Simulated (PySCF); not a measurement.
**CH12N2Si3**

CH12N2Si3 is a small molecule, neutral, singlet. The structure, one conformer, was relaxed in the gas phase by PBE0-D3(BJ)/def2-SVP. No frequency run checks that it is a minimum.

SMILES: C[SiH](N[SiH3])N[SiH3]

| atom | x (Å) | y (Å) | z (Å) |
| --- | --- | --- | --- |
| Si1 | -0.357 | -0.041 | 0.355 |
| C2 | 0.952 | -0.729 | 1.502 |
| N3 | -0.048 | 1.604 | -0.131 |
| Si4 | -0.940 | 3.054 | 0.222 |
| N5 | -0.389 | -1.080 | -1.043 |
| Si6 | 0.467 | -2.565 | -1.342 |
| H7 | -1.678 | 0.021 | 1.052 |
| H8 | 1.008 | -0.118 | 2.416 |
| H9 | 0.721 | -1.764 | 1.803 |
| H10 | 1.948 | -0.725 | 1.031 |
| H11 | 0.800 | 1.732 | -0.680 |
| H12 | -1.181 | 3.850 | -1.024 |
| H13 | -0.238 | 3.960 | 1.187 |
| H14 | -2.248 | 2.653 | 0.817 |
| H15 | -1.007 | -0.785 | -1.794 |
| H16 | 1.953 | -2.379 | -1.367 |
| H17 | 0.182 | -3.611 | -0.309 |
| H18 | 0.031 | -3.076 | -2.676 |

Shieldings: GIAO PBE0/pcSseg-1. Shifts are against computed references at the same level: C TMS (σ 184.4 ppm), H TMS (σ 31.27 ppm), Si TMS (σ 352.0 ppm). Core levels by delta-SCF with SCAN, pcX-2 on the ionised atom and pcseg-1 elsewhere, spin-free X2C (2p3/2 is the spin-free 2p value less a third of a first-order spin-orbit splitting); from the vacuum level, for chosen atoms.

Question: Give the shieldings and core levels atom by atom.

Answer: 
```
      atoms        bonded to  σ (ppm)  δ (ppm)  core level (eV)
        Si1  1 C + 2 N + 1 H    363.6    -11.6     2p3/2 106.77
         C2       1 Si + 3 H    185.1     -0.7        1s 290.08
         N3       2 Si + 1 H    237.1        -        1s 404.00
        Si4        1 N + 3 H    407.4    -55.4     2p3/2 106.92
         N5       2 Si + 1 H    244.9        -        1s 403.97
        Si6        1 N + 3 H    409.4    -57.4                -
         H7             1 Si    26.40     4.87                -
  H8 H9 H10              1 C    30.93     0.33                -
        H11              1 N    31.57    -0.30                -
H12 H13 H14             1 Si    26.58     4.69                -
        H15              1 N    31.28    -0.01                -
H16 H17 H18             1 Si    26.65     4.62                -
```

Values are those of this one static structure, with the three H of a rotating XH3 group averaged; atoms that internal rotation interchanges would show their mean in an NMR spectrum.

Question: By CAM-B3LYP/def2-SVPD (TDDFT singlets, Tamm-Dancoff triplets, ionisation by delta-SCF), where does absorption start, and what does vertical ionisation take?

Answer: The lowest singlet lies at 6.36 eV (f 0.014), the strongest of the first 6 at 7.29 eV (f 0.022), the lowest triplet at 6.07 eV; vertical ionisation takes 9.18 eV.

Timing: 3 timed runs behind this (inputs of 18 atoms) took 15 to 84 s of wall time each, on one thread of AMD EPYC 9R45. For example: PBE0/pcSseg-1 NMR shielding, 15 s; TDDFT CAM-B3LYP/def2-SVPD, 84 s. Each time covers all that its run computed. The hosts were shared with other jobs.
